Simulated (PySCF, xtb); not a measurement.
Al(Me)(OH)2(SH2) (CH7AlO2S), SMILES S.[OH][Al]([CH3])[OH] (of its parts, which are bonded in the computed structure), neutral, multiplicity 1.

xtb with GFN2-xTB at its own geometry gives an orbital gap of 4.19 eV and a dipole moment of 2.20 D.

Coordinates come from a r2SCAN-D4/def2-SVP optimisation. The structure was generated by enumeration; whether it is a known compound was not checked. One conformer was computed; it need not be the lowest.

Q: What does PBE/def2-TZVP in PySCF give? (Estimate from the structure and the level; the computed values follow.)

A: gap 5.20 eV (levels -6.26 and -1.06 eV), dipole 1.55 D.
